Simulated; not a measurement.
Polarisability of the francium ion Fr7+, [Hg], at imaginary frequency. Calculated with a radial shooting solver on a logarithmic mesh with Libxc functionals: scalar-relativistic Kohn-Sham, LB94 model potential, spin-polarised, spherical densities, finite nucleus; Fermi nuclear charge, rms radius 5.6951 fm. Response by self-consistent Sternheimer equations with the Hartree and adiabatic LDA kernel, the relativistic mass of each level held fixed and spin-orbit coupling left out.

w (hartree)  alpha1(iw) (bohr^3)  alpha2(iw) (bohr^5)
0.00266                    3.624                5.235
0.0143                     3.623                5.234
0.0360                     3.620                5.233
0.0697                     3.610                5.228
0.118                      3.585                5.215
0.186                      3.530                5.187
0.280                      3.421                5.128
0.413                      3.222                5.010
0.605                      2.898                4.781
0.892                      2.443                4.356
1.35                       1.905                3.641
2.12                       1.349                2.640
3.59                      0.8040                1.559
6.94                      0.3437               0.6639
17.5                     0.08816               0.1455

Static values: alpha1 = 3.624 bohr^3 (0.5370 angstrom^3; uncoupled 6.472), alpha2 = 5.235 bohr^5, alpha3 = 19.34 bohr^7. C6 = 15.28, C8 = 131.0, triple-dipole C9 = 37.02 atomic units. One-pole (London) frequency 4 C6 / (3 alpha1^2) = 1.552 hartree, against 4.156 for minus the highest occupied eigenvalue.

Cost: the calculation behind this took 1.7 s of wall time on one thread (processor not recorded).
